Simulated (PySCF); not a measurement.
Constitutional and geometric isomers with formula C2H6O2. Gas-phase values, no solvent. One relaxed conformer stands for each flexible species; it need not be the lowest. Strings in code marks are SMILES.

The HOMO from two functionals at the same geometries (PBE0-D3(BJ)/def2-TZVP), both in PySCF: PBE-D3(BJ)/def2-TZVP and PBE0-D3(BJ)/def2-TZVP. 

```csv
species,PBE-D3(BJ)/def2-TZVP (eV),PBE0-D3(BJ)/def2-TZVP (eV)
"`CC(O)O` (O–C–O–H torsion 74°, O–C–O–H torsion -74°)",-6.56,-8.35
`OCCO`,-6.06,-7.72
"`COCO` (C–O–C–O torsion 68°, O–C–O–H torsion 64°)",-6.26,-7.90
```

Over these rows, drawn at random from the members with no instability flagged (it was tested for open shells, ions and some series alone), PBE minus PBE0-D3(BJ): mean +1.69 eV, from +1.64 eV to +1.79 eV.
